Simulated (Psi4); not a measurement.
C₃H₅, doublet, at a GFN2-xTB geometry.

Psi4 was given this input:
```
memory 2 GB

molecule mol {
0 2
  C     1.219304   -0.012559   -0.151920
  C    -0.050356    0.420887    0.136223
  H     1.396419   -1.020277   -0.484940
  H     2.071795    0.634233   -0.055479
  H    -0.172892    1.445064    0.467704
  C    -1.174911   -0.358483    0.031830
  H    -2.150568    0.024173    0.268577
  H    -1.108971   -1.382263   -0.292658
}

set basis 6-311++g**
set reference uks

energy('pbe')
print_variables()
```

Q: Estimate the total energy that PBE/6-311++G** in Psi4 1.11 returns for this input.

A: -117.1215 Eh

Q: What dipole moment does PBE/6-311++G** give?

A: 0.07 D

Q: What nuclear repulsion energy does PBE/6-311++G** give?

A: 65.4960 Eh

Q: What is the computed number of basis functions (PBE/6-311++G**)?

A: 101

Q: Predict the <S^2> from PBE/6-311++G**.

A: 0.764

These values belong to the state on which the SCF converged, which isn't shown to be the lowest.
